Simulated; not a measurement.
`[SiH3]C#CS` + `OC(F)(F)F` → `FC(F)(F)O[SiH3]` + `C#CS` at 298.15 K and 1 bar (ligand exchange at the Si–C bond).

Gas-phase electronic energies from the program, PBE0-D4/def2-TZVP geometries. CCSD(T)/CBS is the MP2 limit (def2-TZVPP, def2-QZVPP) plus CCSD(T) − MP2 in def2-TZVPP, frozen cores. This one scheme is used for every species. Each species was taken in one conformer, which may not be the lowest.

```json
{"species": "`[SiH3]C#CS`", "CCSD(T)/CBS energy (Eh)": "-765.29577", "H − E (kJ/mol)": "134.0", "S (J/(mol·K))": "340.9"}
{"species": "`OC(F)(F)F`", "CCSD(T)/CBS energy (Eh)": "-413.21409", "H − E (kJ/mol)": "90.7", "S (J/(mol·K))": "289.8"}
{"species": "`FC(F)(F)O[SiH3]`", "CCSD(T)/CBS energy (Eh)": "-703.52608", "H − E (kJ/mol)": "137.2", "S (J/(mol·K))": "350.8"}
{"species": "`C#CS`", "CCSD(T)/CBS energy (Eh)": "-475.00020", "H − E (kJ/mol)": "84.9", "S (J/(mol·K))": "263.0"}
```

H − E and S are ideal-gas, rigid-rotor, harmonic terms from PBE0-D4/def2-TZVP, for one conformer and one mirror image of each species. 1 Eh = 2625.50 kJ/mol, R = 8.31446 J/(mol·K).

Question: By hand: ΔE, ΔH, ΔS and ΔG.

Answer: ΔE = (-703.52608) + (-475.00020) − (-765.29577) − (-413.21409) = -0.01642 Eh = -43.1 kJ/mol. Δ(H − E) = 137.2 + 84.9 − 134.0 − 90.7 = -2.6, so ΔH = -45.7 kJ/mol. ΔS = 350.8 + 263.0 − 340.9 − 289.8 = -16.9 J/(mol·K). ΔG = -45.7 − 298.15 × (-16.9)/1000 = -40.7 kJ/mol.

Question: By hand: the equilibrium constant, and the temperature at which ΔG would vanish if ΔH and ΔS stayed fixed.

Answer: log₁₀ K = −ΔG/(RT ln 10) = 7.1. ΔG = 0 at ΔH/ΔS = 2704 K, far beyond where these terms or the molecules hold.

ΔH outweighs TΔS. A doubt of 5 kJ/mol in ΔE shifts log₁₀ K by 0.9 here. Other conformers and mirror images would add mixing entropy, several J/(mol·K) or more a flexible species. Modes under 60 cm⁻¹, often nearly free rotors, make the harmonic entropy too high. These are equilibria of isolated gas molecules and say nothing of rates. Largest T1 diagnostic: 0.013 (customary marks: 0.02 for closed shells, 0.045 for open ones).

Wall times of runs on species here (5 to 9 atoms): PBE0-D4/def2-TZVPP single point (4 runs), 1.4 to 3.1 s each on 2 to 4 threads; MP2/def2-QZVPP single point (3 runs), 7 to 19 s each on 2 to 4 threads; PBE0-D4/def2-TZVP relaxation (4 runs), 7.5 to 48 s each on 2 to 4 threads; CCSD(T)/def2-TZVPP single point (4 runs), 11 s to 3.4 min each on 2 to 4 threads; PBE0-D4/def2-TZVP vibrational analysis (4 runs), 43 s to 2.3 min each on 2 to 4 threads; CCSD(T)/def2-QZVPP single point, 2.2 min on 2 threads. The processor was Arm Neoverse V1 (where recorded). Some hosts were shared with other jobs. The program was a development build.
